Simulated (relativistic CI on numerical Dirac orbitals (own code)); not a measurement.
Method of calculation: Dirac-Coulomb-Breit CI, KLI orbitals optimised for each configuration, QED by a radiative potential, unscaled Slater integrals (own radial code, finite nucleus).

Configuration list (outside the closed core [Ar] 3d10): 4s2.4p5, 4s2.4p4.4d, 4s.4p6, 4s2.4p4.4f, 4s.4p5.4d, 4s.4p5.4f, 4s2.4p3.4d.4f, 4s.4p4.4d2, 4p6.4d, 4p6.4f, 4s.4p4.4f2, 4s2.4p4.5s, 4p5.4d.4f, 4s2.4p3.4f.5s, 4s2.4p4.5p, 4s.4p4.4d.5s, 4p6.5s, 4s2.4p4.5d, 4s.4p5.5s, 4s2.4p4.5f, 4s2.4p4.5g, 4s.4p5.5p, 4p5.4f.5s, 4s.4p5.5d, 4s2.4p4.6s, 4s.4p5.5f, 4s2.4p4.6p, 4s2.4p3.4d2, 4s2.4p2.4d3, 4s2.4p2.4d2.4f, 4s.4p3.4d3, 4s.4p3.4d2.4f, 4s2.4p2.4d2.5s, 4p5.4d2, 4p4.4d3, 4p4.4d2.4f, 4p4.4d2.5s, 4p5.4d.5s, 4p4.4d.4f.5s, 4p4.4d.5s2, 4s2.4p3.5s2, 4s2.4p2.4d.5s2, 4s2.4p2.4f.5s2, 4s.4p3.4d.5s2, 4s.4p3.4f.5s2. Double excitations out of closed p, d and f shells are left out; levels of such configurations are missing from the list, as are those of other unlisted configurations, and high levels can miss mixing partners. These lack a partner that the ground configuration has and come out too high: 4s2.4p4.5p, 4s2.4p4.5d, 4s.4p5.5s, 4s2.4p4.5f, 4s2.4p4.5g.

At this charge energies of transitions that change n are usually good to better than 1 %, and those within a shell (Δn = 0) to a few per cent.

Outline of the computed level scheme of Lr LXIX. Lowest level of each configuration: 4s2.4p5 2P°_3/2 at 0.000 eV; 4s2.4p4.4d 4D_3/2 at 257.419 eV; 4s2.4p3.4d2 4F°_3/2 at 525.997 eV; 4s2.4p4.4f 2F°_5/2 at 681.138 eV.

Some strong electric-dipole decays among the lowest 45 levels: 4s2.4p4.4f 2G°_9/2 → 4s2.4p4.4d 2F_7/2 (4.1e+12 s⁻¹); 4s2.4p4.4d 2D_5/2 → 4s2.4p5 2P°_3/2 (3.1e+12 s⁻¹); 4s2.4p4.4f 4F°_7/2 → 4s2.4p4.4d 4D_5/2 (2.5e+12 s⁻¹); 4s2.4p4.4f 2F°_5/2 → 4s2.4p4.4d 2D_3/2 (2.3e+12 s⁻¹); 4s2.4p4.4d 2P_3/2 → 4s2.4p5 2P°_3/2 (2.1e+12 s⁻¹); 4s2.4p4.4f 2F°_5/2 → 4s2.4p4.4d 4D_3/2 (1.4e+12 s⁻¹); 4s2.4p3.4d2 2P°_3/2 → 4s2.4p4.4d 4D_3/2 (1.1e+12 s⁻¹); 4s2.4p3.4d2 2P°_1/2 → 4s2.4p4.4d 2D_3/2 (1.1e+12 s⁻¹).

LS names give the leading component of a level, which can be under half, so a name can repeat, a term be missing and a line seem to break the LS rules.

The calculation behind this needed 26 s on one thread of Intel Xeon Platinum 8259CL (Skylake/Cascade Lake). The host was shared with other jobs, which can slow a run.
